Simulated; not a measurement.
Harmonic frequencies (cm⁻¹) at PBE0-D4/def2-TZVP from the program: 122, 165, 201, 379, 572, 731, 756, 793, 810, 818, 998, 1025, 1093, 1390, 1782, 2196, 2214, 3592.

Each molecule was computed in one conformer, which needn't be the lowest.

Q: Which molecule is it?
A. `O=CC(O)F`
B. `N=C(F)O[AsH2]`
C. `O[AsH][GeH3]`
D. `O=CCO`

A: B.

Wall-clock times of runs on species here: PBE0-D4/def2-TZVP vibrational analysis (4 runs), 70 to 94 s each. They ran on 2 to 4 threads of AMD EPYC 7B13 or Arm Neoverse V2 (where recorded). Some shared hosts; development build.
